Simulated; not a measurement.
Reactions of `[SiH3][GeH2][GaH2]`.

Calculated with an electronic-structure code (gas phase, PBE0-D4/def2-TZVP geometries, no zero-point term in ΔE). CCSD(T)/CBS adds triple-zeta CCSD(T) − MP2 to the extrapolated MP2 energy (def2 sets, frozen cores). This one scheme is used for every species. DFT in def2-TZVPP. def2 core potentials past Kr. For As, Ga, Ge, Sb, Te outer-core shells are correlated without core-valence functions, which leaves a few kJ/mol of doubt a bond. Scalar relativity is left out up to krypton. Each species was taken in one conformer, which may not be the lowest.

| reaction | PBE-D4 (eV) | PBE0-D4 (eV) | CCSD/CBS(def2) (eV) | HF/CBS(def2) (eV) | CCSD(T)/CBS(def2) (eV) |
| --- | --- | --- | --- | --- | --- |
| `[SiH3][GeH2][GaH2]` + `[AsH3]` → `[GaH2][AsH2]` + `[SiH3][GeH3]` | -0.17 | -0.19 | -0.20 | -0.27 | -0.19 |
| `[SiH3][GeH2][GaH2]` + `N[SiH](O)S` → `N[SiH](O)S[SiH3]` + `[GaH2][GeH3]` | -0.32 | -0.35 | -0.38 | -0.46 | -0.38 |
| `[SiH3][GeH2][GaH2]` + `[NH2][SbH2]` → `[SiH3][NH][SbH2]` + `[GaH2][GeH3]` | -0.15 | -0.21 | -0.34 | -0.52 | -0.32 |
| `[SiH3][GeH2][GaH2]` + `[OH][SbH2]` → `[GaH2][O][SbH2]` + `[SiH3][GeH3]` | -0.26 | -0.26 | -0.36 | -0.52 | -0.37 |
| `[SiH3][GeH2][GaH2]` + H₂Te → `[SiH3][TeH]` + `[GaH2][GeH3]` | -0.28 | -0.31 | -0.35 | -0.44 | -0.34 |
| `[SiH3][GeH2][GaH2]` + `C[SiH3]` → `[SiH3][CH2][GaH2]` + `[SiH3][GeH3]` | 0.53 | 0.51 | 0.44 | 0.45 | 0.44 |
| `[SiH3][GeH2][GaH2]` + `CS[Si]O` → `CS[Si]O[SiH3]` + `[GaH2][GeH3]` | -0.47 | -0.53 | -0.70 | -0.98 | -0.67 |
| `[SiH3][GeH2][GaH2]` + `NC(O)(F)F` → `OC(F)(F)N[SiH3]` + `[GaH2][GeH3]` | -0.07 | -0.11 | -0.22 | -0.38 | -0.20 |
| `[SiH3][GeH2][GaH2]` + `C=N` → `C=[N][GaH2]` + `[SiH3][GeH3]` | 0.16 | 0.20 | 0.17 | 0.08 | 0.16 |
| `[SiH3][GeH2][GaH2]` + `CCN` → `CC[NH][GaH2]` + `[SiH3][GeH3]` | -0.08 | -0.06 | -0.15 | -0.15 | -0.17 |

Largest T1 diagnostic: 0.017, for `C=[N][GaH2]`.

Wall-clock times of runs on species here (3 to 12 atoms): PBE-D4/def2-TZVPP single point (23 runs), 0.3 to 4.8 s each on 2 to 4 threads; PBE0-D4/def2-TZVP vibrational analysis (21 runs), 1.5 s to 5.7 min each on 2 to 4 threads, plus one NVIDIA H100 GPU for one of the runs. They ran on various AMD EPYC, Arm Neoverse and Intel Xeon processors (where recorded). Some hosts and some GPUs were shared, and the program was a development build.
